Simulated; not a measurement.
Ideal-gas functions of Cl2FH2Si2 (`F[Si]([SiH2])(Cl)Cl`) radical at 500 K and 1 bar, from a frequency run at PBE0-D4/def2-TZVP.

Molar mass 148.09 g/mol, point group Cs (symmetry number 1), electronic degeneracy 2, moments of inertia 284.266, 302.941, 417.403 u Å². Harmonic wavenumbers (cm⁻¹, unscaled): 94, 126, 126, 190, 247, 248, 401, 478, 505, 576, 615, 885, 917, 2218, 2248.

Use S(trans) = R[1.5 ln M + 2.5 ln T − 1.1517]; rotational temperatures θ = 24.2544 K / I; S(rot) = R[ln(√π/σ · √(T³/θAθBθC)) + 1.5]; for each mode x = 1.438777 ν̃/T, S = R[x/(eˣ − 1) − ln(1 − e⁻ˣ)] and H = RT x/(eˣ − 1); 1 cm⁻¹ = 0.0119627 kJ/mol; R = 8.31446 J/(mol·K).

By hand: the entropy, in J/(mol·K).

Translation 181.9. Rotation: θ = 0.0853, 0.0801, 0.0581 K, giving 127.3. Vibration, mode by mode: 19.21, 16.80, 16.80, 13.44, 11.33, 11.29, 7.57, 6.29, 5.90, 5.00, 4.58, 2.48, 2.30, 0.10, 0.10, in all 123.2. Electronic 5.8. Sum 438.2 J/(mol·K).

By hand: H − E and G − E in kJ/mol, counted from the electronic energy.

Zero-point energy ½ × 9874 × 0.0119627 = 59.1; thermal vibration 30.3; translation, rotation and pV give 4 RT = 16.6. H − E = 106.0 kJ/mol, and G − E = 106.0 − 500 × 438.2/1000 = -113.1 kJ/mol.

Vibration gives 28 % of the entropy, 52.8 J/(mol·K) of it from the modes under 150 cm⁻¹: soft modes count most, and the harmonic formula is weakest for them.

Wall-clock times of runs on this molecule (7 atoms): PBE0-D4/def2-TZVP relaxation, 37 s; PBE0-D4/def2-TZVP vibrational analysis, 2.6 min. They ran on 4 threads of Arm Neoverse V1. The hosts were shared, so the times are rough. The program was a development build.
